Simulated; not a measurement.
`CSC=O` + `FB[SiH3]` → `O=CB(F)[SiH3]` + CH₃SH at 700 K and 1 bar (formal exchange of groups at a C–S bond).

Calculated with an electronic-structure code (gas phase, PBE0-D4/def2-TZVP geometries, no zero-point term in ΔE). CCSD(T)/CBS adds triple-zeta CCSD(T) − MP2 to the extrapolated MP2 energy (def2 sets, frozen cores). This one scheme is used for every species. Each species was taken in one conformer, which may not be the lowest.

| species | CCSD(T)/CBS energy (Eh) | H − E (kJ/mol) | S (J/(mol·K)) |
| --- | --- | --- | --- |
| `CSC=O` | -551.44948 | 207.4 | 387.8 |
| `FB[SiH3]` | -416.08982 | 157.1 | 377.6 |
| `O=CB(F)[SiH3]` | -529.29997 | 203.6 | 465.0 |
| CH₃SH | -438.22835 | 160.2 | 309.0 |

H − E and S are ideal-gas, rigid-rotor, harmonic terms from PBE0-D4/def2-TZVP, for one conformer and one mirror image of each species. 1 Eh = 2625.50 kJ/mol, R = 8.31446 J/(mol·K).

Task: By hand: ΔE, ΔH, ΔS and ΔG.

Result: ΔE = (-529.29997) + (-438.22835) − (-551.44948) − (-416.08982) = 0.01098 Eh = 28.8 kJ/mol. Δ(H − E) = 203.6 + 160.2 − 207.4 − 157.1 = -0.7, so ΔH = 28.1 kJ/mol. ΔS = 465.0 + 309.0 − 387.8 − 377.6 = 8.6 J/(mol·K). ΔG = 28.1 − 700 × (8.6)/1000 = 22.1 kJ/mol.

Task: By hand: the equilibrium constant, and the temperature at which ΔG would vanish if ΔH and ΔS stayed fixed.

Result: log₁₀ K = −ΔG/(RT ln 10) = -1.6. ΔG = 0 at ΔH/ΔS = 3267 K, far beyond where these terms or the molecules hold.

The number of gas molecules stays the same, so ΔS is small and ΔH decides. A doubt of 5 kJ/mol in ΔE shifts log₁₀ K by 0.4 here. Other conformers and mirror images would add mixing entropy, several J/(mol·K) or more a flexible species. Modes under 60 cm⁻¹, often nearly free rotors, make the harmonic entropy too high. These are equilibria of isolated gas molecules and say nothing of rates. Largest T1 diagnostic: 0.016 (customary marks: 0.02 for closed shells, 0.045 for open ones).

Wall-clock times of runs on species here (6 to 9 atoms): PBE0-D4/def2-TZVP relaxation (4 runs), 2.7 s to 7.2 min each; PBE0-D4/def2-TZVP vibrational analysis (4 runs), 7.5 s to 3.7 min each. They ran on 2 to 4 threads of various Arm Neoverse and Intel Xeon processors (where recorded). Some hosts were shared with other jobs. The program was a development build.
